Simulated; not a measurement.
One change: `NBC(N)S` becomes `NC(S)N[SiH3]`.

PBE0-D4/def2-TZVP geometries, multiplicity 1. Each molecule was computed in one conformer, which needn't be the lowest.

```json
{"property": "zero-point energy (PBE0-D4/def2-TZVP) / kJ/mol", "`NBC(N)S`": "248.3"}
{"property": "HOMO energy (PBE/def2-TZVPP) / eV", "`NBC(N)S`": "-5.17"}
{"property": "HOMO energy (ωB97M-V/def2-TZVPP) / eV", "`NBC(N)S`": "-8.64"}
{"property": "HOMO energy (B3LYP/def2-TZVPP) / eV", "`NBC(N)S`": "-6.20"}
{"property": "HOMO energy (PBE0/def2-TZVPP) / eV", "`NBC(N)S`": "-6.41"}
{"property": "ideal-gas entropy at 298 K and 1 bar (rigid rotor, harmonic PBE0-D4/def2-TZVP) / J/(mol·K)", "`NBC(N)S`": "342"}
```

**Question.** What does the change do to each property? (Estimate.)

**Answer.** Computed: 
```json
{"property": "zero-point energy (PBE0-D4/def2-TZVP) / kJ/mol", "`NC(S)N[SiH3]`": "253.6", "shift": "5.3"}
{"property": "HOMO energy (PBE/def2-TZVPP) / eV", "`NC(S)N[SiH3]`": "-5.50", "shift": "-0.33"}
{"property": "HOMO energy (ωB97M-V/def2-TZVPP) / eV", "`NC(S)N[SiH3]`": "-9.02", "shift": "-0.38"}
{"property": "HOMO energy (B3LYP/def2-TZVPP) / eV", "`NC(S)N[SiH3]`": "-6.53", "shift": "-0.33"}
{"property": "HOMO energy (PBE0/def2-TZVPP) / eV", "`NC(S)N[SiH3]`": "-6.77", "shift": "-0.36"}
{"property": "ideal-gas entropy at 298 K and 1 bar (rigid rotor, harmonic PBE0-D4/def2-TZVP) / J/(mol·K)", "`NC(S)N[SiH3]`": "362", "shift": "20"}
```

With PBE0 the HOMO falls by 0.36 eV and the LUMO rises by 0.18 eV, so the gap widens by about 0.54 eV. PBE moves the HOMO by -0.33 eV and ωB97M-V by -0.38 eV. The zero-point energy changes by 5.3 kJ/mol with +3 modes. Modes under 60 cm⁻¹, often nearly free rotors, make the harmonic entropy too high.

B3LYP here is the variant with VWN-RPA as its local correlation; programs differ in this.

Positive LUMOs are unbound, so they and the gaps depend on the basis.

Wall-clock times of runs on species here (12 to 13 atoms): PBE0-D4/def2-TZVPP single point (2 runs), 3.2 to 4.6 s each; B97M-V/def2-TZVPP single point (2 runs), 9.5 to 13 s each; wB97M-V/def2-TZVPP single point (2 runs), 12 to 17 s each; PBE0-D4/def2-TZVP relaxation (2 runs), 43 to 52 s each; PBE0-D4/def2-TZVP vibrational analysis (2 runs), 2.5 to 4.2 min each. They ran on 4 threads of Arm Neoverse V1 (where recorded). Some hosts were shared with other jobs. The program was a development build.
